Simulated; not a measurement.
Nudged elastic band run: AlF2H6NO2

The input (input.yaml):

```yaml
crystal:
  periodic: [false, false, false]
  atoms:
    - { symbol: Al, position_ang: [0.820661, -0.878222, 0.682299] }
    - { symbol: O, position_ang: [1.365756, -0.216432, -0.820025] }
    - { symbol: F, position_ang: [0.715668, -2.528436, 0.71545] }
    - { symbol: F, position_ang: [1.388547, -0.16439, 2.059459] }
    - { symbol: H, position_ang: [-1.225819, 0.489078, 0.098496] }
    - { symbol: "N", position_ang: [-1.097964, -0.294018, 0.731063] }
    - { symbol: H, position_ang: [0.181217, 1.140727, -1.445302] }
    - { symbol: O, position_ang: [-0.620601, 1.663221, -1.378967] }
    - { symbol: H, position_ang: [1.89755, -0.735847, -1.403908] }
    - { symbol: H, position_ang: [-1.365669, -0.008176, 1.657155] }
    - { symbol: H, position_ang: [-1.714586, -1.036546, 0.447663] }
    - { symbol: H, position_ang: [-0.344762, 2.56904, -1.34338] }
basis:
  gaussian: { orbitals: "6-31G*" }
hamiltonian:
  xc: hf
neb:
  order_check: false
  images: 9
  f_tol: 0.05
  max_iterations: 60
  final_atoms:
    - { symbol: Al, position_ang: [0.63466841, -0.89644713, 0.84246875] }
    - { symbol: O, position_ang: [1.35584254, -0.04054071, -0.73032315] }
    - { symbol: F, position_ang: [0.89901033, -2.45027809, 0.34001155] }
    - { symbol: F, position_ang: [1.5629277, -0.33715293, 2.08362386] }
    - { symbol: H, position_ang: [-1.11423939, 1.01215344, -0.61561452] }
    - { symbol: "N", position_ang: [-1.09566491, -0.30124547, 0.86432807] }
    - { symbol: H, position_ang: [0.74803864, 0.60351253, -1.14205363] }
    - { symbol: O, position_ang: [-0.71362564, 1.46988114, -1.36837738] }
    - { symbol: H, position_ang: [1.701834, -0.63329427, -1.38921505] }
    - { symbol: H, position_ang: [-1.40182954, 0.1301866, 1.71638757] }
    - { symbol: H, position_ang: [-1.80457779, -0.95691466, 0.59326217] }
    - { symbol: H, position_ang: [-0.77238634, 2.40013857, -1.19449524] }
  initial_path:
    images:
      - { positions_ang: [[0.820661, -0.878222, 0.682299], [1.365756, -0.216432, -0.820025], [0.715668, -2.528436, 0.71545], [1.388547, -0.16439, 2.059459], [-1.225819, 0.489078, 0.098496], [-1.097964, -0.294018, 0.731063], [0.181217, 1.140727, -1.445302], [-0.620601, 1.663221, -1.378967], [1.89755, -0.735847, -1.403908], [-1.365669, -0.008176, 1.657155], [-1.714586, -1.036546, 0.447663], [-0.344762, 2.56904, -1.34338]] }
      - { positions_ang: [[0.82960682, -0.89903256, 0.72820998], [1.38400476, -0.16408796, -0.83899326], [0.76104807, -2.54216685, 0.69429386], [1.42364129, -0.17740824, 2.08598782], [-1.19606442, 0.52143743, 0.01203004], [-1.12128589, -0.27280707, 0.72546993], [0.23307685, 1.06330851, -1.40071983], [-0.63115891, 1.60399412, -1.36549617], [1.84681896, -0.69474206, -1.45381312], [-1.39880179, 0.06222501, 1.62631757], [-1.7560396, -1.00324564, 0.45114614], [-0.37484813, 2.5025243, -1.26442996]] }
      - { positions_ang: [[0.83855264, -0.91984312, 0.77412097], [1.40225352, -0.11174392, -0.85796151], [0.80642814, -2.55589769, 0.67313772], [1.45873557, -0.19042648, 2.11251665], [-1.16630984, 0.55379686, -0.07443592], [-1.14460779, -0.25159614, 0.71987685], [0.2849367, 0.98589001, -1.35613766], [-0.64171682, 1.54476725, -1.35202534], [1.79608792, -0.65363711, -1.50371824], [-1.43193459, 0.13262601, 1.59548013], [-1.7974932, -0.96994528, 0.45462928], [-0.40493425, 2.4360086, -1.18547992]] }
      - { positions_ang: [[0.84749845, -0.94065368, 0.82003195], [1.42050229, -0.05939987, -0.87692977], [0.85180822, -2.56962854, 0.65198158], [1.49382986, -0.20344472, 2.13904547], [-1.13655527, 0.58615629, -0.16090188], [-1.16792968, -0.2303852, 0.71428378], [0.33679655, 0.90847152, -1.31155549], [-0.65227473, 1.48554037, -1.33855451], [1.74535688, -0.61253217, -1.55362336], [-1.46506738, 0.20302702, 1.5646427], [-1.8389468, -0.93664492, 0.45811242], [-0.43502038, 2.3694929, -1.10652989]] }
      - { positions_ang: [[0.85644427, -0.96146424, 0.86594293], [1.43875105, -0.00705583, -0.89589802], [0.89718829, -2.58335938, 0.63082544], [1.52892415, -0.21646296, 2.1655743], [-1.10680069, 0.61851572, -0.24736784], [-1.19125158, -0.20917427, 0.7086907], [0.3886564, 0.83105302, -1.26697332], [-0.66283264, 1.42631349, -1.32508368], [1.69462584, -0.57142722, -1.60352848], [-1.49820017, 0.27342802, 1.53380526], [-1.88040041, -0.90334456, 0.46159556], [-0.46510651, 2.3029772, -1.02757985]] }
      - { positions_ang: [[0.86539009, -0.9822748, 0.91185392], [1.45699981, 0.04528821, -0.91486628], [0.94256836, -2.59709023, 0.6096693], [1.56401844, -0.2294812, 2.19210312], [-1.07704611, 0.65087515, -0.3338338], [-1.21457347, -0.18796334, 0.70309763], [0.44051625, 0.75363453, -1.22239115], [-0.67339055, 1.36708662, -1.31161285], [1.6438948, -0.53032228, -1.6534336], [-1.53133297, 0.34382903, 1.50296783], [-1.92185401, -0.8700442, 0.46507869], [-0.49519264, 2.2364615, -0.94862981]] }
      - { positions_ang: [[0.81924575, -0.96510926, 0.89797688], [1.43676836, 0.02812243, -0.87795765], [0.93385675, -2.5677278, 0.55573775], [1.56380029, -0.25101555, 2.17040727], [-1.08448477, 0.72313081, -0.39018994], [-1.19079176, -0.21061976, 0.73534371], [0.50202073, 0.72361013, -1.20632365], [-0.68143757, 1.38764552, -1.32296575], [1.65548264, -0.55091668, -1.60058989], [-1.50543228, 0.30110054, 1.54565178], [-1.89839876, -0.88741829, 0.49071539], [-0.55063138, 2.26919691, -0.9978029]] }
      - { positions_ang: [[0.77310142, -0.94794373, 0.88409985], [1.4165369, 0.01095664, -0.84104903], [0.92514515, -2.53836537, 0.5018062], [1.56358214, -0.27254989, 2.14871142], [-1.09192342, 0.79538647, -0.44654609], [-1.16701005, -0.23327619, 0.7675898], [0.5635252, 0.69358573, -1.19025615], [-0.68948459, 1.40820442, -1.33431866], [1.66707048, -0.57151107, -1.54774618], [-1.4795316, 0.25837206, 1.58833573], [-1.87494352, -0.90479238, 0.51635208], [-0.60607012, 2.30193232, -1.04697598]] }
      - { positions_ang: [[0.72695708, -0.9307782, 0.87022281], [1.39630545, -0.00620914, -0.8041404], [0.91643354, -2.50900294, 0.44787465], [1.563364, -0.29408424, 2.12701557], [-1.09936208, 0.86764212, -0.50290223], [-1.14322834, -0.25593262, 0.79983589], [0.62502968, 0.66356133, -1.17418864], [-0.6975316, 1.42876333, -1.34567157], [1.67865832, -0.59210547, -1.49490247], [-1.45363091, 0.21564357, 1.63101967], [-1.85148828, -0.92216648, 0.54198878], [-0.66150886, 2.33466774, -1.09614907]] }
      - { positions_ang: [[0.68081274, -0.91361267, 0.85634578], [1.37607399, -0.02337493, -0.76723177], [0.90772194, -2.47964052, 0.3939431], [1.56314585, -0.31561859, 2.10531972], [-1.10680074, 0.93989778, -0.55925837], [-1.11944662, -0.27858904, 0.83208198], [0.68653416, 0.63353693, -1.15812114], [-0.70557862, 1.44932223, -1.35702447], [1.69024616, -0.61269987, -1.44205876], [-1.42773023, 0.17291509, 1.67370362], [-1.82803304, -0.93954057, 0.56762547], [-0.7169476, 2.36740315, -1.14532215]] }
      - { positions_ang: [[0.63466841, -0.89644713, 0.84246875], [1.35584254, -0.04054071, -0.73032315], [0.89901033, -2.45027809, 0.34001155], [1.5629277, -0.33715293, 2.08362386], [-1.11423939, 1.01215344, -0.61561452], [-1.09566491, -0.30124547, 0.86432807], [0.74803864, 0.60351253, -1.14205363], [-0.71362564, 1.46988114, -1.36837738], [1.701834, -0.63329427, -1.38921505], [-1.40182954, 0.1301866, 1.71638757], [-1.80457779, -0.95691466, 0.59326217], [-0.77238634, 2.40013857, -1.19449524]] }
```

Run as:

```bash
$ dft run input.yaml --threads 2 --pin off --max-ram 3072MiB --backend cpu --events-out ev --progress --plain --runs-dir out
```

Output, in part (warnings, iteration lines, the closing report on the highest movable image, with atoms numbered from 0):

```
NEB end point (image 0): max|allowed force component| = 2.638e-2 eV/Å (the criterion of neb.relax_end_points is 1.000e-2)
NEB end point (image 10): max|allowed force component| = 2.164e-2 eV/Å (the criterion of neb.relax_end_points is 1.000e-2)
NEB iter   1: max|band force component| = 3.240e0 eV/Å  barrier→ = 2.8415 eV  barrier← = 1.9264 eV  Δτ_max = 0.2000 Å  (370 SCF iters)
NEB iter   2: max|band force component| = 2.093e0 eV/Å  barrier→ = 1.6308 eV  barrier← = 0.7158 eV  Δτ_max = 0.2000 Å  (274 SCF iters)
NEB iter   3: max|band force component| = 4.353e0 eV/Å  barrier→ = 1.6864 eV  barrier← = 0.7714 eV  Δτ_max = 0.1001 Å  (275 SCF iters)
NEB iter   4: max|band force component| = 1.208e0 eV/Å  barrier→ = 1.4368 eV  barrier← = 0.5217 eV  Δτ_max = 0.2000 Å  (274 SCF iters)
NEB iter   5: max|band force component| = 7.330e-1 eV/Å  barrier→ = 1.4518 eV  barrier← = 0.5368 eV  Δτ_max = 0.0464 Å  (276 SCF iters)
NEB iter   6: max|band force component| = 3.846e-1 eV/Å  barrier→ = 1.4229 eV  barrier← = 0.5078 eV  CI = image 6  Δτ_max = 0.0846 Å  (283 SCF iters)
NEB iter   7: max|band force component| = 2.385e-1 eV/Å  barrier→ = 1.4056 eV  barrier← = 0.4906 eV  CI = image 6  Δτ_max = 0.0570 Å  (279 SCF iters)
NEB iter   8: max|band force component| = 1.583e-1 eV/Å  barrier→ = 1.4000 eV  barrier← = 0.4850 eV  CI = image 6  Δτ_max = 0.0479 Å  (279 SCF iters)
NEB iter   9: max|band force component| = 1.179e-1 eV/Å  barrier→ = 1.3946 eV  barrier← = 0.4796 eV  CI = image 6  Δτ_max = 0.0498 Å  (282 SCF iters)
NEB iter  10: max|band force component| = 1.134e-1 eV/Å  barrier→ = 1.3902 eV  barrier← = 0.4752 eV  CI = image 6  Δτ_max = 0.0542 Å  (285 SCF iters)
NEB iter  11: max|band force component| = 1.231e-1 eV/Å  barrier→ = 1.3872 eV  barrier← = 0.4721 eV  CI = image 6  Δτ_max = 0.0273 Å  (286 SCF iters)
NEB iter  12: max|band force component| = 8.401e-2 eV/Å  barrier→ = 1.3859 eV  barrier← = 0.4709 eV  CI = image 6  Δτ_max = 0.0273 Å  (277 SCF iters)
NEB iter  13: max|band force component| = 5.652e-2 eV/Å  barrier→ = 1.3856 eV  barrier← = 0.4705 eV  CI = image 6  Δτ_max = 0.0273 Å  (242 SCF iters)
NEB iter  14: max|band force component| = 3.992e-2 eV/Å  barrier→ = 1.3855 eV  barrier← = 0.4705 eV  CI = image 6  Δτ_max = 0.0000 Å  (546 SCF iters)
Total energy: -17651.00364633 eV, -648.6624197227 hartree
Atom 0 at     0.685557    -0.860267     0.738379 Å, force    -0.003841     0.009656    -0.004051 eV/Å
Atom 1 at     1.300115     0.022692    -0.741019 Å, force    -0.008244    -0.003645    -0.003707 eV/Å
Atom 2 at     0.753629    -2.476147     0.397590 Å, force    -0.000084    -0.006817    -0.001047 eV/Å
Atom 3 at     1.500975    -0.360686     2.084220 Å, force     0.002280     0.001184     0.002695 eV/Å
Atom 4 at    -1.039180     0.732341    -0.401637 Å, force     0.000117     0.000022     0.002913 eV/Å
Atom 5 at    -1.084998    -0.171693     0.745158 Å, force     0.003436    -0.000098     0.001375 eV/Å
Atom 6 at     0.389534     0.722962    -1.197345 Å, force     0.001264     0.000940     0.001543 eV/Å
Atom 7 at    -0.647230     1.227593    -1.292056 Å, force    -0.000178    -0.001839    -0.003022 eV/Å
Atom 8 at     1.859402    -0.422669    -1.363486 Å, force     0.006143    -0.000689     0.002336 eV/Å
Atom 9 at    -1.329048     0.289448     1.604295 Å, force    -0.001474     0.000159    -0.000654 eV/Å
Atom 10 at    -1.789536    -0.872292     0.590515 Å, force     0.000751    -0.000552    -0.000991 eV/Å
Atom 11 at    -0.599222     2.168718    -1.164611 Å, force    -0.000170     0.001678     0.002610 eV/Å
Dipole moment:    -0.512807     0.777736    -0.568744 e Å
```

The run converged. A vibrational analysis at the climbing image gives one clearly imaginary mode, 1405i cm⁻¹: a first-order saddle point. The orbitals stay closed-shell, which can raise the energy where a bond breaks towards radicals; this wasn't checked here.

Final band (atoms are numbered from 1 in the order of the input):

| image | path coordinate (Å) | energy (eV) | H5–N6 (Å) | H7–O8 (Å) | O2–H7 (Å) |
| --- | --- | --- | --- | --- | --- |
| 0 | 0.00 | 0.00 | 1.01 | 0.96 | 1.91 |
| 1 | 0.31 | 0.00 | 1.02 | 0.96 | 1.90 |
| 2 | 0.62 | 0.00 | 1.01 | 0.96 | 1.89 |
| 3 | 0.94 | 0.04 | 1.02 | 0.96 | 1.80 |
| 4 | 1.25 | 0.20 | 1.03 | 0.97 | 1.64 |
| 5 | 1.56 | 0.82 | 1.16 | 1.03 | 1.43 |
| 6 | 1.88 | 1.39 | 1.46 | 1.16 | 1.24 |
| 7 | 2.12 | 1.16 | 1.62 | 1.40 | 1.05 |
| 8 | 2.36 | 0.98 | 1.79 | 1.59 | 0.99 |
| 9 | 2.60 | 0.92 | 1.93 | 1.69 | 0.98 |
| 10 | 2.84 | 0.92 | 1.98 | 1.71 | 0.98 |

Run time: 2.8 min on 2 threads of Intel(R) Xeon(R) Platinum 8375C CPU @ 2.90GHz (Ice Lake), with other jobs on the host, peak memory 0.24 GiB.
